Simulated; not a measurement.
Results of a calculation; reference values are marked as such.
Q: All-electron atom: Hs16+ in [Rn] 5f6 (the NIST ground configuration). Level of theory: Dirac Kohn-Sham, PBE, spin-unpolarised, spherical densities, finite nucleus; open shells fill j = l - 1/2 first; Fermi nuclear charge, rms radius 5.97 fm (estimated from 0.836 A^(1/3) + 0.57 fm) (a radial shooting solver on a logarithmic mesh with Libxc functionals).

Spin-orbit splittings of the eigenvalues, e(l+1/2) - e(l-1/2), with zeta = 2 splitting/(2l+1) and mean radii in bohr:

shell  occ.  splitting (eV)  zeta (eV)  <r> j=l-1/2  <r> j=l+1/2
2p        6            8830       5887      0.03387      0.04655
3p        6            2117       1411       0.1056       0.1282
3d       10           378.2      151.3       0.1095       0.1158
4p        6               ?          ?       0.2402       0.2818
4d       10           100.1      40.02       0.2736       0.2849
4f       14           29.08      8.308       0.2645       0.2698
5p        6           170.6      113.8       0.4925       0.5703
5d       10           25.92      10.37       0.6008       0.6230
5f        6           5.923      1.692       0.6951       0.7063
6p        6           48.90      32.60       0.9647        1.098
6d        0           7.188      2.875        1.211        1.246

Estimate the 4p splitting.

A: 595.8 eV (zeta = 397.2 eV).

The run behind this took 0.21 s (wall time) on one thread (processor not recorded).
